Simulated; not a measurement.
The numbers below are computed, except where a source is named.
Species: Mg III. Configuration: [Ne]. Code: a radial shooting solver on a logarithmic mesh with Libxc functionals. Model: non-relativistic Kohn-Sham, r2SCAN, spin-polarised, spherical densities, point nucleus; meta-GGA in the generalised Kohn-Sham scheme.

Unscreened Slater integrals over Kohn-Sham orbitals (cm^-1). They are taken over the spin-up orbitals.

| integral | value |
|---|---|
| F0(2p,2p) | 297360 |
| F2(2p,2p) | 134770 |
| F0(2p,2s) | 290700 |
| G1(2p,2s) | 174900 |
| F0(2p,1s) | 424390 |
| G1(2p,1s) | 52292 |
| F0(2s,2s) | 287150 |
| F0(2s,1s) | 407620 |
| G0(2s,1s) | 31381 |
| F0(1s,1s) | 1578700 |

The run behind this needed 0.16 s (wall time) on one thread (processor not recorded).
